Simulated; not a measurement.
A nudged elastic band was laid between two geometries of AlBH5NS (9 atoms, charge 0, multiplicity 1).

Computed with RKS PBE0-D4/def2-SVP.

```yaml
movable_images: 5
climbing_image: yes
spring: 5.0 eV/Å²
optimiser: quadratic models (default)
start_path: IDPP
force_threshold: 0.05 eV/Å
iteration_limit: 24
end_points: relaxed
```

First end point:

```xyz
9
Properties=species:S:1:pos:R:3
B -1.829 0.794 -0.073
S -1.103 0.432 1.516
Al 0.909 -0.328 0.948
N 1.321 -0.654 -0.735
H -2.953 1.231 -0.071
H -1.240 0.624 -1.114
H 1.956 -0.586 2.101
H 2.229 -0.989 -1.037
H 0.712 -0.524 -1.534
```

Last end point:

```xyz
9
Properties=species:S:1:pos:R:3
B -1.838 0.770 -0.074
S -1.093 0.459 1.516
Al 0.905 -0.337 0.950
N 1.340 -0.604 -0.738
H -2.961 1.208 -0.070
H -1.263 0.564 -1.116
H 1.922 -0.672 2.109
H 0.749 -0.423 -1.541
H 2.239 -0.965 -1.038
```

(1) Which bonds break or form, and what moves?

(2) Give the energies along the band, and the barrier.

(3) What is the geometry of the highest image?

(4) What are the harmonic wavenumbers there?

The band took 8 iterations and roughly 6 core-minutes.

## Answers

(1) No bond is made or broken. The dihedral S2–Al3–N4–H9 goes from 0 to -180°. The two ends are copies of one structure, up to a mirror image or an exchange of like atoms.

(2) The forces met the threshold. The highest image is number 3 of 0 to 6, 35.9 kJ/mol above the ends, which have the same energy within 2 meV. A vibrational analysis at the climbing image gives one clearly imaginary mode, 375i cm⁻¹: a first-order saddle point.

```
image  path coordinate (Å)  energy (kJ/mol)  dihedral S2–Al3–N4–H9 (°)
    0                 0.00              0.0                          0
    1                 0.60              6.8                        -21
    2                 1.19             25.6                        -45
    3                 1.79             35.9                        -73
    4                 2.50             21.7                       -119
    5                 3.22              2.3                       -165
    6                 3.94              0.0                       -180
```

(3) 
```xyz
9
Properties=species:S:1:pos:R:3:forces:R:3
B -1.523 1.239 -0.038 0.00 -0.01 -0.02
S -0.890 0.683 1.539 -0.01 0.01 0.01
Al 0.767 -0.673 0.930 0.02 -0.01 -0.03
N 1.241 -0.968 -0.768 -0.01 0.01 0.02
H -2.462 1.996 -0.015 0.00 0.01 0.01
H -1.038 0.873 -1.082 0.00 0.00 0.01
H 1.498 -1.357 2.151 0.00 0.00 0.01
H 1.730 -0.266 -1.317 -0.01 -0.02 -0.01
H 0.677 -1.526 -1.402 0.01 0.01 0.00
```

(4) 375i, 63, 160, 237, 295, 324, 431, 452, 650, 691, 799, 807, 835, 955, 1188, 1524, 1974, 2583, 2693, 3595, 3680 cm⁻¹.

Time of the run: 7.4 min on 1 CPU thread of a shared host.
